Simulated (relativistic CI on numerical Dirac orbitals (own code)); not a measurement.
## Slater and spin-orbit integrals, Rf32+

Calculated at this level of theory: Dirac-Coulomb-Breit CI, orbitals from a KLI potential per configuration, a model potential for QED, unscaled Slater integrals (own radial code, finite nucleus).

Slater integrals F^k, G^k are unscaled and averaged over j, outside the closed core [Kr] 4d10 4f14; ζ comes from projecting the Hamiltonian with its Breit term on Σ l·s of the shell.

- 5s2 5p6 5d4: F^2(5d,5d) = 172750, F^4(5d,5d) = 119730, ζ(5d) = 79805 cm⁻¹; <r>(5d) = 0.6011, <r^2>(5d) = 0.4063 (bohr units).
- 5s2 5p6 5d3 5f: F^2(5d,5d) = 172750, F^4(5d,5d) = 119730, ζ(5d) = 80001, F^2(5d,5f) = 164320, F^4(5d,5f) = 112670, G^1(5d,5f) = 202980, G^3(5d,5f) = 131000, G^5(5d,5f) = 96121, ζ(5f) = 13886 cm⁻¹; <r>(5d) = 0.601, <r^2>(5d) = 0.4062, <r>(5f) = 0.6407, <r^2>(5f) = 0.4653 (bohr units).
- 5s2 5p5 5d5: ζ(5p) = 794220, F^2(5d,5d) = 172820, F^4(5d,5d) = 119780, F^2(5p,5d) = 178130, G^1(5p,5d) = 219630, G^3(5p,5d) = 140630, ζ(5d) = 80096 cm⁻¹; <r>(5p) = 0.5515, <r^2>(5p) = 0.3411, <r>(5d) = 0.6008, <r^2>(5d) = 0.4059 (bohr units).

Task: Give the Racah parameters of the d shell in 5s2 5p6 5d4.

Result: B = F²/49 − 5F⁴/441 = 2168 cm⁻¹ and C = 35F⁴/441 = 9503 cm⁻¹.

Averages of the first 10 configurations, taken without configuration mixing, which lowers the lowest level and can move excited configurations by several eV; other configurations of the list can lie among them:

```json
{"Configuration": "5s2 5p6 5d4", "Parity": "even", "States": "210", "Average energy above the lowest level (eV)": "61.8"}
{"Configuration": "5s2 5p6 5d3 5f", "Parity": "odd", "States": "1680", "Average energy above the lowest level (eV)": "251.9"}
{"Configuration": "5s2 5p5 5d5", "Parity": "odd", "States": "1512", "Average energy above the lowest level (eV)": "271.5"}
{"Configuration": "5s2 5p6 5d3 5g", "Parity": "even", "States": "2160", "Average energy above the lowest level (eV)": "425.4"}
{"Configuration": "5s2 5p6 5d3 6s", "Parity": "even", "States": "240", "Average energy above the lowest level (eV)": "282.2"}
{"Configuration": "5s 5p6 5d5", "Parity": "even", "States": "504", "Average energy above the lowest level (eV)": "470.0"}
{"Configuration": "5s2 5p6 5d2 5f 6s", "Parity": "odd", "States": "1260", "Average energy above the lowest level (eV)": "473.6"}
{"Configuration": "5s2 5p6 5d3 6p", "Parity": "odd", "States": "720", "Average energy above the lowest level (eV)": "367.5"}
{"Configuration": "5s 5p6 5d4 5f", "Parity": "odd", "States": "5880", "Average energy above the lowest level (eV)": "659.0"}
{"Configuration": "5s2 5p6 5d2 6s 6p", "Parity": "odd", "States": "540", "Average energy above the lowest level (eV)": "589.6"}
```

The calculation behind this needed 1.6 s (wall time) on one thread of Intel Xeon 6975P-C (Granite Rapids). The host was shared with other jobs, which can slow a run.
